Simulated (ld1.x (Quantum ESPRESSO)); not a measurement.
# Building the TM potential for zirconium (Zr) (Wu–Cohen, scalar-relativistic).

ld1.x (Quantum ESPRESSO) 7.5 input, shortened:

```
&input
   title='Zr', zed=40., rel=1, dft='WC', iswitch=3,
   config='[Kr] 4d2 5s2 5p0'
 /
 &inputp
   pseudotype=2, tm=.true., lloc=-1, rcloc=2.30,
   nlcc=.false.
 /
3
4S  1  0   2.00   0.00  1.45  1.45  0.0
4P  2  1   6.00   0.00  1.90  1.90  0.0
4D  3  2   2.00   0.00  2.65  2.65  0.0
 &test
   configts(1)='4s2 4p6 4d2 5s2 5p0'
 /
```

Occupied shells without a wave of their own: 5s. They enter only through the test configuration that unscreens the potential.

All-electron outer shells of the reference configuration (Wu–Cohen, scalar-relativistic, ld1.x):

```json
{"shell": "3p", "level (eV)": "-317.55", "outermost node (bohr)": "0.18", "outermost maximum (bohr)": "0.40"}
{"shell": "3d", "level (eV)": "-174.74", "outermost node (bohr)": "–", "outermost maximum (bohr)": "0.35"}
{"shell": "4s", "level (eV)": "-54.47", "outermost node (bohr)": "0.55", "outermost maximum (bohr)": "1.08"}
{"shell": "4p", "level (eV)": "-32.43", "outermost node (bohr)": "0.56", "outermost maximum (bohr)": "1.17"}
{"shell": "5s", "level (eV)": "-4.48", "outermost node (bohr)": "1.47", "outermost maximum (bohr)": "3.15"}
{"shell": "4d", "level (eV)": "-3.61", "outermost node (bohr)": "0.58", "outermost maximum (bohr)": "1.61"}
{"shell": "5p", "level (eV)": "-1.44", "outermost node (bohr)": "1.70", "outermost maximum (bohr)": "4.10"}
```

(1) Does this generation succeed?

Answers

(1) No. ld1.x (Quantum ESPRESSO) 7.5 stopped with "run_pseudo: Errors in PS-KS equation": the pseudo-atom solver did not find the valence states with the expected number of nodes, which is the usual sign of a ghost state. Before that it printed "Warning: n=2, l=0 expected 1 nodes, found 2".

Timing: the calculation behind this lasted 0.79 s of wall time on one thread (processor not recorded).
